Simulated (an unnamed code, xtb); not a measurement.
# Two structures of C3H8AlBF2

Structure a: a singlet given by its coordinates. Structure b: a singlet given by its coordinates. Both are isolated molecules in the gas phase, relaxed with PBE0-D3(BJ)/def2-SVP.

a (Å):

```yaml
atoms:
  - { symbol: C, position_ang: [-0.6298, -0.9220, 0.4479] }
  - { symbol: C, position_ang: [0.7062, -0.4890, -0.1483] }
  - { symbol: C, position_ang: [1.2604, -1.5293, -1.1426] }
  - { symbol: Al, position_ang: [0.7130, 1.2644, -1.1082] }
  - { symbol: B, position_ang: [2.4075, -0.9438, -1.9966] }
  - { symbol: F, position_ang: [2.4088, 0.4193, -2.1653] }
  - { symbol: F, position_ang: [3.3767, -1.5614, -2.6190] }
  - { symbol: H, position_ang: [-0.9881, -0.2136, 1.2121] }
  - { symbol: H, position_ang: [-0.5697, -1.9139, 0.9317] }
  - { symbol: H, position_ang: [-1.4140, -0.9891, -0.3258] }
  - { symbol: H, position_ang: [1.4392, -0.3946, 0.6761] }
  - { symbol: H, position_ang: [1.3890, 2.5531, -0.4608] }
  - { symbol: H, position_ang: [-0.2684, 1.4008, -2.3617] }
  - { symbol: H, position_ang: [0.4736, -1.7853, -1.8857] }
  - { symbol: H, position_ang: [1.5390, -2.4967, -0.6863] }
```

Close contacts (Å): C1–C2 1.53, C2–C3 1.54, C2–Al4 2.00, C3–B5 1.55, Al4–F6 2.17, B5–F6 1.37, B5–F7 1.31, C1–H8 1.10, C1–H9 1.11, C1–H10 1.10, C2–H11 1.11, C3–H14 1.11, C3–H15 1.11, Al4–H12 1.59, Al4–H13 1.60.

b (Å):

```xyz
15

C     0.3823   -0.5532   -0.6749
C     0.2540   -1.1001   -2.0895
C    -0.3923    0.7239   -0.4520
Al    2.5445   -0.5810   -0.6123
B     0.8910   -1.3427    0.4764
F     3.2388   -1.2471   -1.9645
F     3.5206    0.4282    0.2715
H     0.8670   -0.9784    1.6251
H     1.6907   -2.2662    0.1919
H    -0.8044   -1.3717   -2.2440
H     0.8499   -2.0061   -2.2678
H     0.5039   -0.3597   -2.8673
H    -1.4686    0.5325   -0.6028
H    -0.1138    1.5125   -1.1716
H    -0.2591    1.1177    0.5646
```

Close contacts (Å): C1–C2 1.52, C1–C3 1.51, C1–Al4 2.16, C1–B5 1.49, Al4–B5 2.12, Al4–F6 1.66, Al4–F7 1.66, C2–H10 1.10, C2–H11 1.10, C2–H12 1.10, C3–H13 1.10, C3–H14 1.10, C3–H15 1.10, Al4–H9 2.05, B5–H8 1.21, B5–H9 1.25.

Q: Which of the two would you expect CCSD(T)/def2-SVP + ΔMP2/def2-TZVPP electronic energies to favour?

A: Structure b; the calculation gives E(b) − E(a) = −93.4 kJ/mol.

How the difference moves with the method:

| level | geometry | E(b) − E(a) (kJ/mol) | departure from the last row (kJ/mol) | job, with rough time for the two |
| --- | --- | --- | --- | --- |
| PBE0-D3(BJ)/def2-SVP | PBE0-D3(BJ)/def2-SVP | −49.7 | +43.7 | optimisation, 92 s |
| HF/def2-SVP | PBE0-D3(BJ)/def2-SVP | −15.5 | +77.9 | part of the CCSD(T) run |
| MP2/def2-SVP | PBE0-D3(BJ)/def2-SVP | −65.4 | +28.0 | part of the CCSD(T) run |
| CCSD(T)/def2-SVP | PBE0-D3(BJ)/def2-SVP | −57.6 | +35.8 | single point |
| CCSD(T)/def2-SVP + ΔMP2/def2-TZVPP | PBE0-D3(BJ)/def2-SVP | −93.4 |  | single point, 92 s |

The levels shown agree on the order. The largest departure from CCSD(T)/def2-SVP + ΔMP2/def2-TZVPP is that of HF/def2-SVP, 77.9 kJ/mol. Levels run at GFN2-xTB geometries aren't shown. The last row adds to CCSD(T) the change of the MP2 difference between the two basis sets, here −35.8 kJ/mol, a large step that makes the value less sure.

With thermal terms from frequencies at re-optimised GFN2-xTB minima (ideal gas, soft modes damped towards free rotors, one conformer each, 298.15 K, 1 atm): on the last row, ΔE + ΔZPE = −82.9, ΔH = −81.4, ΔG = −84.2 kJ/mol.

The correlated steps freeze 11 core orbitals. Programs: unnamed code, xtb 6.7.1; the last row on 4 threads of Arm Neoverse V1 on a shared host.

Wall-clock times with 15 atoms in the input: unnamed code (10 runs), 0.2 to 63 s each. They ran on 4 threads of Arm Neoverse V1. The times give a sense of scale. The machines were shared, so the times are rough. The unnamed code was a development build.
